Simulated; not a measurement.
CH6AlBO can be A, `OC[BH][AlH2]`, or B, `B[O][AlH][CH3]`.

Gas-phase electronic energies from the program, PBE0-D4/def2-TZVP geometries. CCSD(T)/CBS adds triple-zeta CCSD(T) − MP2 to the extrapolated MP2 energy (def2 sets, frozen cores). Functionals use def2-TZVPP. B3LYP here is the variant with VWN-RPA as its local correlation; programs differ in this. One conformer a species, not always the lowest.

Question: Which isomer does CCSD(T)/CBS put lower? Give the gap. (Estimate.)

Answer: the program gave: B, by 100.2 kcal/mol.

Question: Give E(B) − E(A) in kcal/mol with HF/def2-TZVPP, r2SCAN-D4, B3LYP, CCSD(T)/def2-TZVPP, LDA (SPW92), BLYP-D4, CCSD/def2-TZVPP. (Estimate.)

Answer: the program gave: HF/def2-TZVPP -101.9, r2SCAN-D4 -100.2, B3LYP -100.3, CCSD(T)/def2-TZVPP -100.0, LDA (SPW92) -94.8, BLYP-D4 -99.0, CCSD/def2-TZVPP -100.1. None reverses the order clearly.

Question: Does the order hold for the free energy at 298.15 K (harmonic terms from PBE0-D4)? (An estimate is asked.)

Answer: The calculation gave: Yes: G(B) − G(A) = -99.9 kcal/mol, for one conformer each. Modes under 60 cm⁻¹, often nearly free rotors, make the harmonic entropy too high.

Largest T1 diagnostic: 0.013.

At CCSD(T), def2-SVP lies −0.8 kcal/mol from the extrapolated value and def2-TZVPP +0.2 kcal/mol. From PBE to PBE0 (25 % exact exchange), in def2-TZVPP and without D4, E(B) − E(A) moves by −1.6 kcal/mol.

Wall times of runs on species here (10 atoms): BLYP-D4/def2-TZVPP single point (2 runs), 2.4 to 2.8 s each; PBE0-D4/def2-TZVPP single point (2 runs), 3.3 s each; CCSD(T)/def2-TZVPP single point (2 runs), 82 to 90 s each; PBE0-D4/def2-TZVP vibrational analysis (2 runs), 2.2 to 2.5 min each. They ran on 2 threads of Arm Neoverse V1 or Arm Neoverse V2. The hosts were shared, and the program was a development build.
